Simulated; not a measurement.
Single points on Cu(THT)F (C4H8CuFS).

```yaml
crystal:
  periodic: [false, false, false]
  atoms:
    - {symbol: Cu, position_ang: [-1.374409, -0.724277, -2.179124]}
    - {symbol: S, position_ang: [-1.413565, -0.740209, -0.030107]}
    - {symbol: C, position_ang: [-0.961309, 1.036376, 0.394882]}
    - {symbol: C, position_ang: [0.487706, 1.013422, 0.899889]}
    - {symbol: C, position_ang: [1.208891, -0.156241, 0.217548]}
    - {symbol: C, position_ang: [0.293270, -1.364206, 0.382289]}
    - {symbol: H, position_ang: [-1.684307, 1.398899, 1.150521]}
    - {symbol: H, position_ang: [-1.084236, 1.626238, -0.531975]}
    - {symbol: H, position_ang: [0.983963, 1.985043, 0.700290]}
    - {symbol: H, position_ang: [0.498667, 0.861155, 2.000036]}
    - {symbol: H, position_ang: [1.348909, 0.053157, -0.864965]}
    - {symbol: H, position_ang: [2.208783, -0.345069, 0.660433]}
    - {symbol: H, position_ang: [0.514294, -2.207963, -0.297299]}
    - {symbol: H, position_ang: [0.270740, -1.733452, 1.428336]}
    - {symbol: F, position_ang: [-1.297387, -0.702853, -3.930754]}
basis:
  gaussian: {orbitals: def2-TZVP, initial_orbitals: start.molden}
correlation: {method: mp2, frozen_orbitals: {C: 1, Cu: 9, F: 1, H: 0, S: 5}}
scf: {omitted_lower_state_checks: [starts]}
output: {orbitals: {seedname: orbitals}}
```

The file start.molden holds the orbitals of an earlier run on this structure, at another level or in another basis.

```sh
$ dft run in.yaml --threads 4 --pin off --events-out ev --progress --plain --max-ram 4787MiB
```

It prints (some lines left out):

```
Functional definition: HF
2099 factors; integrals over basis functions are off by at most 1.2e-3 eV
mean field evaluation 1: about -62370.8407 eV, gradient 4.0e1 eV
mean field evaluation 2: about -62372.4850 eV, gradient 2.3e0 eV
mean field evaluation 4: about -62373.1083 eV, gradient 2.1e0 eV
mean field evaluation 8: about -62373.1189 eV, gradient 4.6e-4 eV
mean field -62373.11892328 eV, -2292.1698424119 hartree, gradient 7.9e-6 eV, S^2 0.000000; 0 other end points of the search recorded, 0 dependent functions left out
19 core orbitals not correlated: weight in the atoms' cores, before any rotation towards them, 1.000 or more for the frozen orbitals, at most 0.000 for the correlated occupied ones
reference -62373.11892328 eV, -2292.1698424119 hartree; 24, 24 occupied and 242, 242 virtual orbitals, 2099 factors
second order -42.45177974 eV of doubles, -0.00000000 eV of singles
Total energy: -62415.57070302 eV, -2293.7299165426 hartree
Checks for a lower state left out: starts
```

Hardware: 4 threads of Arm Neoverse V1 on a shared host. Wall time 8.5 s, peak host memory 1 GiB.

As the first input, with `gaussian: {orbitals: 6-31G}`, `hamiltonian: {xc: {name: B3LYP}, dispersion: d4}` and without the key `correlation` (abridged; 2.3 s):

```
Functional definition: B3LYP
mean field evaluation 16: about -62463.5824 eV, gradient 9.1e-4 eV
mean field -62463.58242513 eV, -2295.4943147866 hartree, gradient 1.5e-5 eV, S^2 0.000000
Total energy: -62464.27507088 eV, -2295.5197690486 hartree
Checks for a lower state left out: starts
```

As the first input, with `gaussian: {orbitals: STO-3G}`, `hamiltonian: {xc: hf}` and without the key `correlation` (abridged; 0.6 s):

```
Functional definition: HF
mean field evaluation 16: about -61652.8380 eV, gradient 1.7e0 eV
mean field -61652.79742014 eV, -2265.6985154230 hartree, gradient 2.9e-5 eV, S^2 0.000000
Total energy: -61652.79742014 eV, -2265.6985154230 hartree
Checks for a lower state left out: starts
```

As the first input, with `hamiltonian: {xc: pbe, dispersion: d4}` and without the key `correlation` (abridged; 4.9 s):

```
Functional definition: PBE
mean field -62457.09307980 eV, -2295.2558357445 hartree, gradient 1.7e-5 eV, S^2 0.000000
Total energy: -62457.52261178 eV, -2295.2716207535 hartree
Checks for a lower state left out: starts
```

The first input with `gaussian: {orbitals: def2-SVP, initial_orbitals: start.molden}`, `hamiltonian: {xc: {name: LC-wPBE, parameters: {omega: 0.3/bohr}}}` and without the key `correlation` (abridged; 3.1 s):

```
Functional definition: LC-wPBE
mean field -62443.64752795 eV, -2294.7617208275 hartree, gradient 1.5e-5 eV, S^2 0.000000
Total energy: -62443.64752797 eV, -2294.7617208283 hartree
Checks for a lower state left out: starts
```

First input, but with `gaussian: {orbitals: def2-SVP, initial_orbitals: start.molden}`, `hamiltonian: {xc: pbe, dispersion: d4}` and without the key `correlation` (abridged; 2.5 s):

```
Functional definition: PBE
mean field -62438.08214911 eV, -2294.5571969277 hartree, gradient 1.8e-5 eV, S^2 0.000000
Total energy: -62438.51169161 eV, -2294.5729823233 hartree
Checks for a lower state left out: starts
```

First input, but with `gaussian: {orbitals: def2-SVP, initial_orbitals: start.molden}`, `hamiltonian: {xc: pbe0, dispersion: d4}` and without the key `correlation` (abridged; 3.3 s):

```
Functional definition: PBE0
mean field -62439.77121984 eV, -2294.6192691321 hartree, gradient 3.7e-5 eV, S^2 0.000000
Total energy: -62440.13579600 eV, -2294.6326670587 hartree
Checks for a lower state left out: starts
```

Geometry: PBE-D4/def2-SVP.

The 6-31G sets use Cartesian d functions. B3LYP takes the VWN-RPA correlation. Correlated methods freeze 19 core orbitals.
